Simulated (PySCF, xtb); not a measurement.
Ga2(mu-NH2)2(Me)4 (C4H16Ga2N2), SMILES [CH3][Ga]([CH3])[NH2].[CH3][Ga]([CH3])[NH2] (of the two monomers; the molecule is their bridged dimer), neutral, multiplicity 1. The values are those of a single conformer.

Harmonic wavenumbers (cm⁻¹) from GFN2-xTB in xtb 6.7.1 at its own minimum, in rising order: 44, 77, 99, 107, 108, 108, 110, 112, 114, 118, 131, 161, 165, 171, 309, 347, 361, 383, 419, 421, 477, 483, 535, 546, 587, 596, 616, 632, 633, 653, 654, 667, 684, 689, 787, 803, 1285, 1290, 1290, 1295, 1447, 1451, 1453, 1454, 1462, 1464, 1465, 1466, 1480, 1481, 2925, 2926, 2928, 2931, 2935, 2936, 2937, 2939, 2941, 2941, 2944, 2945, 3307, 3309, 3310, 3316.

Task: What does B3LYP-D3(BJ)/def2-SVP (PySCF 2.14.0) give at its own minimum? (The exact figures need the calculation; the answer reports its results.)

Result: 23, 88, 99, 99, 100, 100, 105, 114, 135, 139, 142, 181, 200, 214, 393, 445, 452, 524, 526, 535, 550, 566, 574, 597, 645, 646, 696, 706, 721, 739, 746, 757, 805, 819, 823, 826, 1219, 1221, 1222, 1223, 1433, 1435, 1436, 1438, 1439, 1441, 1441, 1443, 1546, 1557, 3018, 3018, 3019, 3019, 3105, 3105, 3106, 3106, 3110, 3110, 3111, 3111, 3500, 3501, 3577, 3577. Paired by order, the mean absolute difference is 79 cm⁻¹ and the zero-point energies are 117.4 and 123.5 kcal/mol.
